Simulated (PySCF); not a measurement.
HGa, charge -1, doublet, at a GFN2-xTB geometry (such geometries of metal compounds can be far from the true shape) (a state made from the parent by changing its charge; the spin is typed, not shown lowest) (in this run its highest filled SCF level lies above zero, so its values depend strongly on the basis, on diffuse functions most of all); M062X/pcseg-1 in PySCF.

A correct input:

PySCF was given this input:
```python
from pyscf import gto, scf, dft

mol = gto.Mole()
mol.atom = '''
    Ga   -0.00000000   -0.00000000   -0.04040855
    H     0.00000000    0.00000000    1.25266497
'''
mol.basis = 'pcseg-1'
mol.charge = -1
mol.spin = 1
mol.verbose = 4
mol.build()

mf = dft.UKS(mol)
mf.xc = 'm062x'
mf.kernel()
```

It converges to -1925.13430 Eh.

Edit:
```diff
 mf.xc = 'm062x'
+mf.max_cycle = 4
 mf.kernel()
```

Task: Predict the outcome of the edited job.

Result: max_cycle is too small for the SCF. The run doesn't converge: `SCF not converged.`.

Edit:
```diff
 mol.spin = 1
+mol.max_memory = 4
 mol.build()
```

Task: What does the program do after this edit?

Result: max_memory was typed in GB, but PySCF reads MB. The program accepts it and gives the same energy as the correct input, -1925.13430 Eh, so here the slip does no harm.

Edit:
```diff
 mf = dft.UKS(mol)
-mf.xc = 'm062x'
+mf.functional = 'm062x'
 mf.kernel()
```

Task: What does the program do after this edit?

Result: The functional was set on a name that is no attribute, so the default LDA ran. The run ends without an error, but with the wrong result: -1922.13510 Eh against -1925.13430 Eh for the correct input (3.00 Eh). Signs: functional in use LDA,VWN in place of m062x.

Edit:
```diff
-    H     0.00000000    0.00000000    1.25266497
+H     0.00000000    0.00000000    0.15355248
 '''
```

Task: What happens when this is run?

Result: Atom 2 was placed far too close to atom 1. The run ends without an error, but with the wrong result: -1898.07714 Eh against -1925.13430 Eh for the correct input (27.06 Eh). Signs: nuclear repulsion 84.58 Eh in place of 12.69 Eh; electrons on the grid 32.999 in place of 33.000.

Edit:
```diff
-    H     0.00000000    0.00000000    1.25266497
+H     0,00000000    0.00000000    1.25266497
 '''
```

Task: What does the program do after this edit?

Result: A coordinate of atom 2 has a decimal comma. The run ends without an error, but with the wrong result: -1627.56647 Eh against -1925.13430 Eh for the correct input (297.57 Eh). Signs: nuclear repulsion 405.97 Eh in place of 12.69 Eh; electrons on the grid 32.999 in place of 33.000.
